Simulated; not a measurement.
All-electron atom: B+ in [He] 2s2 (the NIST ground configuration). Method: Dirac Kohn-Sham, exchange-only B88, spin-unpolarised, spherical densities, finite nucleus; Fermi nuclear charge, rms radius 2.406 fm; computed with a radial shooting solver on a logarithmic mesh with Libxc functionals.

Radial electron density D(r) = 4 pi r^2 rho(r):

r (bohr)  D(r) (e/bohr)
0.02083          0.3259
0.02293          0.3866
0.02545          0.4640
0.02824          0.5554
0.03133          0.6628
0.03477          0.7884
0.03858          0.9341
0.0428            1.102
0.0475            1.295
0.0527            1.513
0.05848           1.758
0.06489           2.031
0.072             2.329
0.07989           2.651
0.08864           2.992
0.09836           3.345
0.1091            3.702
0.1201            4.025
0.1333            4.354
0.1479            4.646
0.1641            4.883
0.1821            5.046
0.2021            5.121
0.2242            5.091
0.2488            4.950
0.2761            4.695
0.3063            4.334
0.3399            3.884
0.3771            3.370
0.4185            2.827
0.4643            2.291
0.5152            1.802
0.5717            1.392
0.6293            1.104
0.6983           0.9006
0.7748           0.8082
0.8597           0.8115
0.954            0.8855
1.059            0.9970
1.175             1.110
1.303             1.190
1.446             1.216
1.605             1.175
1.78              1.071
1.976            0.9171
2.192            0.7357
2.432            0.5507
2.699            0.3830
2.995            0.2461
3.297            0.1517
3.658           0.08226
4.059           0.04036
4.504           0.01775
4.997          0.006924
5.545          0.002367
6.153         0.0006997
6.827         0.0001762

D(r) has 2 maxima, at r = 0.207, 1.43 bohr, and minima at 0.813 bohr, inside which lie 2.06 electrons.

The calculation behind this took 0.05 s of wall time on one thread (processor not recorded).
